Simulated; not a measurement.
C3H9GeO3, charge +1, singlet, at a GFN2-xTB geometry (a state made from the parent by changing its charge). Base run: HF/6-31G.

The input:
Input:
```yaml
crystal:
  periodic: [false, false, false]
  atoms:
    - {symbol: C, position_ang: [-0.74388521, 2.76160370, -0.20125238]}
    - {symbol: O, position_ang: [0.18274321, 1.68290971, 0.02205866]}
    - {symbol: Ge, position_ang: [0.00490598, -0.00113897, -0.02863769]}
    - {symbol: O, position_ang: [1.33734252, -0.99923524, 0.28603754]}
    - {symbol: C, position_ang: [2.73782390, -0.71705205, 0.46241149]}
    - {symbol: O, position_ang: [-1.53890434, -0.68031289, -0.18747387]}
    - {symbol: C, position_ang: [-1.99486764, -2.04348597, -0.26459249]}
    - {symbol: H, position_ang: [-0.82514735, 2.97071131, -1.26747965]}
    - {symbol: H, position_ang: [-1.72801615, 2.55501367, 0.21912194]}
    - {symbol: H, position_ang: [-0.29912505, 3.61493199, 0.31346110]}
    - {symbol: H, position_ang: [2.90681703, 0.18938977, 1.04354105]}
    - {symbol: H, position_ang: [3.12300314, -1.57872069, 1.01017635]}
    - {symbol: H, position_ang: [3.23004283, -0.64146503, -0.50668615]}
    - {symbol: H, position_ang: [-3.04095694, -2.00004349, 0.04310337]}
    - {symbol: H, position_ang: [-1.92272908, -2.40415330, -1.29019322]}
    - {symbol: H, position_ang: [-1.44475711, -2.70250376, 0.40698270]}
basis:
  gaussian:
    orbitals: 6-31G
hamiltonian:
  xc: hf
total_charge: 1
```

Variants of this job, named by their change:

```tsv
change	ΔE vs base (kcal/mol)
base	0.000
point_charge = charge:-1.0 position_ang:-2.957, -3.2564, 4.9812	-48.81
point_charge = charge:0.5 position_ang:4.9772, -3.7558, 2.2902	25.75
lower_state_search = off	0.000
accuracy = high	-0.030
point_charge = charge:1.0 position_ang:6.3206, -0.5582, 1.9645	52.86
forces = on	0.000
nuclear_model = gaussian	?
fitting.mean_field = def2-universal-JKFIT	0.123
fitting.mean_field = cc-pVTZ-JKFIT	0.140
lower_state_search = light	0.000
```

**Question.** What belongs in the gaps?

**Answer.** 
- nuclear_model = gaussian, ΔE vs base (kcal/mol): 5.31
